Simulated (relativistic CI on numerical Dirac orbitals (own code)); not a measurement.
## Energy levels of Pu⁴⁷⁺

These numbers are calculated, not measured: Dirac-Coulomb-Breit CI, separate exchange-only KLI orbitals for each configuration, a model potential for QED, unscaled Slater integrals (own radial code, finite nucleus).

Configurations in the expansion (outside the closed core [Ar] 3d10): 4s²4p⁶4d¹⁰4f, 4s²4p⁶4d⁹4f², 4s²4p⁵4d¹⁰4f², 4s²4p⁶4d¹⁰5s, 4s²4p⁶4d¹⁰5p, 4s²4p⁴4d¹⁰4f³, 4s4p⁶4d¹⁰4f², 4s²4p⁶4d¹⁰5d, 4s²4p⁶4d⁹4f5s, 4s²4p⁶4d⁸4f²5s, 4s²4p⁶4d⁹5s², 4s²4p⁶4d¹⁰5f, 4s²4p⁶4d⁹4f5p, 4p⁶4d¹⁰4f³, 4s²4p⁶4d⁹5s5p, 4s²4p⁶4d¹⁰5g. Levels of other configurations are missing.

The lowest level is 4s²4p⁶4d¹⁰4f ²F°5/2, with 100 % of that term; Hund's rules for 4s²4p⁶4d¹⁰4f give ²F° with J = 5/2, in agreement.

```csv
No.,Configuration,Term,J,E (eV),%,Next component (%),Landé g
1,4s²4p⁶4d¹⁰4f,²F°,5/2,0.000,100,,0.850
2,4s²4p⁶4d¹⁰4f,²F°,7/2,17.356,100,,1.136
3,4s²4p⁶4d⁹4f²,⁴F,3/2,293.662,87,10 ²D,0.457
4,4s²4p⁶4d⁹4f²,⁴F,5/2,293.869,40,29 ⁴G,0.905
5,4s²4p⁶4d⁹4f²,⁴G,7/2,297.346,36,22 ²F,0.988
6,4s²4p⁶4d⁹4f²,²K,13/2,299.739,45,33 ⁴K,0.972
7,4s²4p⁶4d⁹4f²,⁴H,9/2,301.579,33,23 ²G,0.982
8,4s²4p⁶4d⁹4f²,⁴F,5/2,302.535,24,23 ⁴G,1.018
9,4s²4p⁶4d⁹4f²,⁴I,11/2,303.550,32,26 ²I,0.969
10,4s²4p⁶4d⁹4f²,⁴D,3/2,306.049,39,19 ⁴F,1.099
11,4s²4p⁶4d⁹4f²,⁴G,7/2,306.766,35,21 ²F,1.021
12,4s²4p⁶4d⁹4f²,⁴P,1/2,308.633,57,25 ⁴D,1.766
13,4s²4p⁶4d⁹4f²,⁴F,7/2,310.051,41,25 ⁴D,1.176
14,4s²4p⁶4d⁹4f²,²H,9/2,310.177,29,26 ⁴H,1.001
15,4s²4p⁶4d⁹4f²,⁴F,9/2,313.150,46,34 ⁴G,1.209
16,4s²4p⁶4d⁹4f²,⁴K,15/2,313.792,71,24 ²K,1.083
17,4s²4p⁶4d⁹4f²,⁴F,5/2,313.932,44,36 ²F,0.957
18,4s²4p⁶4d⁹4f²,⁴H,11/2,315.945,50,34 ⁴G,1.157
19,4s²4p⁶4d⁹4f²,²G,7/2,316.165,37,35 ⁴D,1.111
20,4s²4p⁶4d⁹4f²,⁴H,13/2,317.374,41,32 ²I,1.129
21,4s²4p⁶4d⁹4f²,⁴D,5/2,318.608,29,28 ²F,1.095
22,4s²4p⁶4d⁹4f²,²H,9/2,319.150,45,30 ²G,0.997
23,4s²4p⁶4d⁹4f²,²L,17/2,319.272,58,42 ⁴K,1.102
24,4s²4p⁶4d⁹4f²,⁴I,13/2,320.364,42,26 ²K,1.057
25,4s²4p⁶4d⁹4f²,⁴G,9/2,320.771,49,21 ²H,1.112
26,4s²4p⁶4d⁹4f²,⁴D,5/2,320.785,34,22 ²D,1.235
27,4s²4p⁶4d⁹4f²,²H,11/2,320.809,33,25 ²I,1.059
28,4s²4p⁶4d⁹4f²,²D,3/2,320.862,62,14 ²P,0.945
29,4s²4p⁶4d⁹4f²,²G,7/2,321.305,31,28 ²F,1.085
30,4s²4p⁶4d⁹4f²,⁴D,1/2,321.996,44,38 ²P,0.709
```

Energies count from the lowest computed level; ° marks odd parity.

The mean weight of the leading LS term, summed over parents, in these 30 levels is 47 %, and that of the leading jj configuration (from the same eigenvectors) 93 %, so the LS labels are nominal.

At this charge energies of transitions that change n are usually good to better than 1 %, and those within a shell (Δn = 0) to a few per cent.

LS names give the leading component of a level, which can be under half, so a name can repeat, a term be missing and a line seem to break the LS rules.

Timing: the calculation behind this took 2.6 s of wall time on one thread (processor not recorded).
